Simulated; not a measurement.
Ionisation of the einsteinium ion Es2+, [Rn] 5f11, to [Rn] 5f10 as the strength of local exchange is varied. Calculated with a radial shooting solver on a logarithmic mesh with Libxc functionals: Dirac Kohn-Sham, Slater X-alpha exchange (alpha = 2/3 is LDA exchange), no correlation, spin-unpolarised, spherical densities, finite nucleus; open shells fill j = l - 1/2 first; Fermi nuclear charge, rms radius 5.85 fm (estimated from 0.836 A^(1/3) + 0.57 fm).

alpha  E(Es2+) (hartree)  exchange (hartree)  IE (eV)  -e of the level emptied (eV)  <r> of it (bohr)
0.667        -33942.1166           -522.6074   23.705                16.611 (5f7/2)             1.179
0.892        -34118.8939           -702.7451   29.226                21.601 (5f7/2)             1.121
0.902        -34126.7732           -710.7958   29.485                21.839 (5f7/2)             1.119
0.99         -34196.1931           -781.8056   31.814                23.979 (5f7/2)             1.100
1.022        -34221.4733           -807.7000   32.682                24.781 (5f7/2)             1.093

NIST Atomic Spectra Database: 22.7 +/- 0.4 eV (semi-empirical). The central value is not met in this range of alpha. Spin polarisation and multiplet splitting are left out, so open shells lie too high by an amount that depends on their filling.

Beside tabulated values, note that spin-unpolarised runs miss the spin-polarisation part of the exchange energy of open shells.

Timing: 10 timed runs behind this needed 0.13 to 0.15 s of wall time each (median 0.14 s), on one thread (processor not recorded).
